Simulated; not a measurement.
`C[SiH2]O[SiH2]F` + `BB` → `BB[SiH2]C` + `O[SiH2]F`  (formal exchange of groups at the Si–O bond)

Calculated with an electronic-structure code (gas phase, PBE0-D4/def2-TZVP geometries, no zero-point term in ΔE). CBS: MP2 limit from def2 TZ/QZ plus the TZ coupled-cluster correction, frozen cores. DFT in def2-TZVPP. One conformer a species, not always the lowest.

| level | ΔE (kJ/mol) |
| --- | --- |
| r2SCAN0-D4 | 115.2 |
| CCSD/def2-TZVPP | 122.6 |

Task: What does CCSD(T)/CBS give? (An estimate is asked.)

Result: Computed: +118.5 kJ/mol. The listed levels differ from it by -3.3, 4.1 kJ/mol.

Task: What do rigid-rotor, harmonic-oscillator terms from PBE0-D4/def2-TZVP frequencies (298.15 K, 1 bar) make of the CCSD(T)/CBS value? (Estimate.)

Result: The calculation gave: ΔZPE = +3.6 kJ/mol, ΔH = +121.8 kJ/mol, ΔS = 10 J/(mol·K), ΔG = +119.0 kJ/mol. Modes under 50 cm⁻¹ make the entropy rough.

Largest T1 diagnostic among the species: 0.013.

From PBE to PBE0 (25 % exact exchange), in def2-TZVPP and without D4, ΔE moves by +11.7 kJ/mol. Leaving LDA and LC-ωPBE aside and taking each functional with its dispersion term where it has one, the values, not all of them listed here, spread over 43.7 kJ/mol, from PBE-D4 to BHLYP-D4.

CCSD(T)/CBS has its own doubt, a few kJ/mol and more with outer-core shells, so smaller differences from it don't rank the levels.

Wall times of runs on species here (6 to 12 atoms): LC-wPBE/def2-TZVPP single point (2 runs), 0.8 to 4.1 s each on 2 threads; CCSD(T)/def2-TZVPP single point (4 runs), 2.3 s to 10 min each on 2 to 4 threads. They ran on Arm Neoverse N1 or Arm Neoverse V1 (where recorded). Some hosts were shared with other jobs. The program was a development build.
